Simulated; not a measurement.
## Which is lower?

Two isomers of C2H5AlO, singlet, relaxed at PBE0-D4/def2-TZVP (vibrations not checked).

A:

```xyz
9
angstrom
C -0.6823 1.3334 -1.0685
Al 0.0420 -0.0719 0.0455
C 0.6708 -1.2852 1.3406
O 0.7803 -1.6035 -0.1094
H 0.0278 1.5965 -1.8567
H -0.9137 2.2338 -0.4967
H -1.6017 0.9924 -1.5527
H 0.0311 -1.9898 1.8741
H 1.6456 -1.2055 1.8239
```

B:

```xyz
9
angstrom
C -0.3119 1.2796 -0.6558
C 0.3138 0.1399 -0.3347
O 1.4734 -0.1686 -0.9945
Al -0.5033 -0.9628 1.0507
H 0.0699 1.9574 -1.4154
H -1.2310 1.5523 -0.1522
H 1.8147 -1.0051 -0.6712
H 0.2223 -2.3215 1.4504
H -1.8481 -0.4712 1.7227
```

Computed with an electronic-structure code (basis: def2-TZVPP); correlated methods freeze the cores. B3LYP uses VWN-RPA correlation.

Problem. Which structure is lower at CCSD(T), and by how much? (To be estimated.)

Solution. The calculation gives: A, by 17.52 kcal/mol (electronic energy, against the other). By their contacts, A is C₂H₅AlO ([CH3][Al]1[CH2][O]1) and B is C₂H₅AlO ([CH2][C]([OH])[AlH2]).

All methods give the same order:

```json
{"method": "PBE-D4", "E(B) − E(A) (kcal/mol)": "18.88"}
{"method": "r2SCAN-D4", "E(B) − E(A) (kcal/mol)": "19.99"}
{"method": "PBE0-D4", "E(B) − E(A) (kcal/mol)": "18.53"}
{"method": "B3LYP-D4", "E(B) − E(A) (kcal/mol)": "16.06"}
{"method": "wB97M-V", "E(B) − E(A) (kcal/mol)": "18.15"}
{"method": "HF", "E(B) − E(A) (kcal/mol)": "9.36"}
{"method": "MP2", "E(B) − E(A) (kcal/mol)": "20.60"}
{"method": "CCSD", "E(B) − E(A) (kcal/mol)": "17.13"}
{"method": "CCSD(T)", "E(B) − E(A) (kcal/mol)": "17.52"}
```

T1 diagnostic: at most 0.015.

Labels in which every atom is bracketed show which atoms are joined, not bond orders.

Wall time of the runs with 9 atoms in the input: PBE-D4/def2-TZVPP (2 runs), 1.9 to 2.2 s each; B3LYP-D4/def2-TZVPP (2 runs), 1.9 to 2.7 s each; PBE0-D4/def2-TZVPP (2 runs), 2.2 to 2.8 s each; r2SCAN-D4/def2-TZVPP (2 runs), 2.8 to 4.5 s each; wB97M-V/def2-TZVPP (2 runs), 6 to 9.5 s each; CCSD(T)/def2-TZVPP (2 runs), 41 to 67 s each. They ran on 2 threads of Arm Neoverse V1 or Intel Xeon Platinum 8488C. This isn't a like-for-like benchmark. The hosts were shared with other jobs. The program was a development build.
